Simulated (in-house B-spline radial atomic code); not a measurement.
Ionisation energies along the 22-electron series, configuration [Ar] 3d4, as differences of self-consistent energies. NIST's values go from ground level to ground level; the uncertainty of those that are theory runs from under 0.1 % in few-electron ions to several per cent in heavy many-electron ones. Computed with a B-spline radial code for spherical atoms: non-relativistic Hartree-Fock, average of the configuration, point nuclei.

For ions that NIST doesn't list, the configuration is carried over from the isoelectronic series.

This level leaves out relativity, spin-orbit splitting included, which matters for heavy ions.

| ion | configuration after | ionisation energy (eV) | IE/(q+1)² (eV) | -ε less Coulomb ΔSCF (eV) | tabulated value (eV) | tabulated kind | computed minus tabulated (eV) |
| --- | --- | --- | --- | --- | --- | --- | --- |
| Bh85+ | [Ar] 3d3 | 12206.9 | 1.6505 | 2.4781 | 12610 | tabulated theory | -403 |
| Hs86+ | [Ar] 3d3 | 12480.9 | 1.649 | 2.4788 | 12910 | tabulated theory | -429 |
| Mt87+ | [Ar] 3d3 | 12757.9 | 1.6475 | 2.4796 | 13200 | tabulated theory | -442 |
| Ds88+ | [Ar] 3d3 | 13038.0 | 1.646 | 2.4804 | 13500 | tabulated theory | -462 |
| Rg89+ | [Ar] 3d3 | 13321.1 | 1.6446 | 2.4811 | - | - | - |
| Cn90+ | [Ar] 3d3 | ? | ? | ? | - | - | - |
| Fl92+ | [Ar] 3d3 | ? | ? | ? | - | - | - |
| Mc93+ | [Ar] 3d3 | 14483.6 | 1.6392 | 2.4839 | - | - | - |
| Lv94+ | [Ar] 3d3 | 14781.8 | 1.6379 | 2.4846 | - | - | - |
| Ts95+ | [Ar] 3d3 | ? | ? | ? | - | - | - |
| Og96+ | [Ar] 3d3 | 15387.3 | 1.6354 | 2.4859 | - | - | - |

Q: Fill in the row of Cn90+.

A: ionisation energy (eV): 13607.2; IE/(q+1)² (eV): 1.6432; -ε less Coulomb ΔSCF (eV): 2.4818.

Q: Fill in the row of Fl92+.

A: ionisation energy (eV): 14188.4; IE/(q+1)² (eV): 1.6405; -ε less Coulomb ΔSCF (eV): 2.4832.

Q: Fill in the row of Ts95+.

A: ionisation energy (eV): 15083.0; IE/(q+1)² (eV): 1.6366; -ε less Coulomb ΔSCF (eV): 2.4852.

Cost: 22 timed runs behind this took 0.03 to 0.05 s of wall time each (median 0.05 s), on one thread (processor not recorded).
